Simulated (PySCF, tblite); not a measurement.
C4H13AsSi.
Geometry (GFN2-xTB, Å), atoms numbered from 1 in this order:
```
atom  x, y, z in Å
C1     3.2551    0.3013   -0.0602
As2    1.7012   -0.4257   -1.0333
C3     0.3146    0.3231    0.1839
C4    -1.0229   -0.4093    0.1412
C5    -1.6169   -0.3708   -1.2625
Si6   -2.2289    0.3239    1.4264
H7     4.1764   -0.1586   -0.4151
H8     3.1716    0.1376    1.0127
H9     3.3254    1.3740   -0.2435
H10    1.7378   -1.7650   -0.3321
H11    0.7120    0.3132    1.2033
H12    0.1663    1.3729   -0.0936
H13   -0.8381   -1.4609    0.3975
H14   -0.9343   -0.8436   -1.9764
H15   -2.5691   -0.8965   -1.2993
H16   -1.7790    0.6582   -1.5809
H17   -2.4343    1.7438    1.1291
H18   -3.5035   -0.3924    1.3625
H19   -1.6432    0.1840    2.7623
```

Jobs on this species (19 atoms, 84 electrons) with PySCF (density fitting) and tblite. Hardware of each: Arm Neoverse N1, one thread, shared host. Other jobs ran on the host; a repeat could differ by tens of per cent or more.

```
level and settings                                                               work  basis functions  SCF cycles  wall time
    PBE0/def2-SVPD  8 singlets by full TDDFT, 3 Tamm–Dancoff triplets, polarisability              246           ?          ?
     PBE0/pcSseg-1                            shieldings, charges and field gradients              198           ?          ?
          GFN2-xTB                                                  L-BFGS relaxation                –           –          –
          GFN2-xTB                                      Hessian by finite differences                –           –          –
```

Problem. Fill in the missing figures.

Solution. 
- PBE0/def2-SVPD; 8 singlets by full TDDFT, 3 Tamm–Dancoff triplets, polarisability: 1.8 min, 11 SCF cycles
- PBE0/pcSseg-1; shieldings, charges and field gradients: 68 s, 12 SCF cycles
